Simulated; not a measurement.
Ni(3-Meacac)2 (C₁₂H₁₈NiO₄). Total charge 0; triplet. Geometry PBE-D4/def2-SVP; atoms count from 1.

```
atom    x (Å)    y (Å)    z (Å)
 Ni1   0.0259   0.0300  -0.0361
  O2   1.5981   1.0062   0.4199
  C3   1.7777   1.8194   1.3975
  C4   3.1714   2.4186   1.4581
  C5   0.7918   2.1653   2.3652
  C6   1.1065   3.1378   3.4816
  C7  -0.5209   1.6112   2.3036
  C8  -1.5439   2.0136   3.3460
  O9  -0.9432   0.7736   1.4289
 H10   3.1448   3.5252   1.3862
 H11   3.6840   2.1634   2.4083
 H12   3.7620   2.0185   0.6146
 H13   0.9451   2.6897   4.4857
 H14   0.4688   4.0476   3.4394
 H15   2.1549   3.4829   3.4531
 H16  -2.4985   1.4998   3.1344
 H17  -1.7097   3.1108   3.3456
 H18  -1.2037   1.7457   4.3680
 O19  -0.7495   0.1650  -1.7721
 C20  -1.0243  -0.7779  -2.5994
 C21  -1.6498  -0.3010  -3.8980
 C22  -0.7862  -2.1630  -2.3692
 C23  -1.1473  -3.1975  -3.4136
 C24  -0.1988  -2.6124  -1.1498
 C25   0.0425  -4.0941  -0.9465
 O26   0.1593  -1.8680  -0.1686
 H27  -1.0285  -0.5748  -4.7754
 H28  -2.6541  -0.7452  -4.0552
 H29  -1.7469   0.7986  -3.8573
 H30  -1.8844  -3.9380  -3.0341
 H31  -0.2630  -3.7812  -3.7495
 H32  -1.5898  -2.7433  -4.3173
 H33   0.4990  -4.2542   0.0465
 H34   0.7149  -4.5033  -1.7288
 H35  -0.9044  -4.6692  -1.0113
```

Single mean-field runs in def2-TZVP are fitted with def2-universal-jkfit. At PBE0-D4/def2-TZVP a singlet of charge 0 lies 0.09 eV below the triplet, each at its own geometry.

Estimate the Mulliken populations of the heavy atoms from the PBE0/def2-TZVP orbitals of the program.


```json
{"atom": "Ni1", "charge (e)": "0.63", "spin (α − β)": "1.68", "d electrons": "8.38"}
{"atom": "O2", "charge (e)": "-0.44", "spin (α − β)": "0.07", "d electrons": "–"}
{"atom": "C3", "charge (e)": "0.37", "spin (α − β)": "-0.02", "d electrons": "–"}
{"atom": "C4", "charge (e)": "-0.42", "spin (α − β)": "0.01", "d electrons": "–"}
{"atom": "C5", "charge (e)": "-0.21", "spin (α − β)": "0.03", "d electrons": "–"}
{"atom": "C6", "charge (e)": "-0.41", "spin (α − β)": "0.00", "d electrons": "–"}
{"atom": "C7", "charge (e)": "0.33", "spin (α − β)": "-0.02", "d electrons": "–"}
{"atom": "C8", "charge (e)": "-0.37", "spin (α − β)": "0.01", "d electrons": "–"}
{"atom": "O9", "charge (e)": "-0.43", "spin (α − β)": "0.08", "d electrons": "–"}
{"atom": "O19", "charge (e)": "-0.44", "spin (α − β)": "0.07", "d electrons": "–"}
{"atom": "C20", "charge (e)": "0.37", "spin (α − β)": "-0.02", "d electrons": "–"}
{"atom": "C21", "charge (e)": "-0.42", "spin (α − β)": "0.01", "d electrons": "–"}
{"atom": "C22", "charge (e)": "-0.21", "spin (α − β)": "0.03", "d electrons": "–"}
{"atom": "C23", "charge (e)": "-0.41", "spin (α − β)": "0.00", "d electrons": "–"}
{"atom": "C24", "charge (e)": "0.33", "spin (α − β)": "-0.02", "d electrons": "–"}
{"atom": "C25", "charge (e)": "-0.37", "spin (α − β)": "0.01", "d electrons": "–"}
{"atom": "O26", "charge (e)": "-0.43", "spin (α − β)": "0.08", "d electrons": "–"}
```
Mulliken values depend strongly on the basis.

Where does the spin sit?

Summed by element: Ni 1.68, O 0.31, C 0.00, H 0.00, of 2 unpaired in all. Largest on single atoms: Ni1 1.68, O9 0.08, O26 0.08.

And the Mayer bond orders between heavy atoms (over 0.3)?

Ni1–O2 0.56 (1.91 Å); Ni1–O9 0.56 (1.91 Å); Ni1–O19 0.56 (1.91 Å); Ni1–O26 0.56 (1.91 Å); O2–C3 1.42 (1.28 Å); C3–C4 1.00 (1.52 Å); C3–C5 1.32 (1.42 Å); C5–C6 0.95 (1.51 Å); C5–C7 1.28 (1.43 Å); C7–C8 1.04 (1.51 Å); C7–O9 1.44 (1.28 Å); O19–C20 1.42 (1.28 Å); C20–C21 1.00 (1.52 Å); C20–C22 1.32 (1.42 Å); C22–C23 0.95 (1.51 Å); C22–C24 1.28 (1.43 Å); C24–C25 1.04 (1.51 Å); C24–O26 1.44 (1.28 Å).
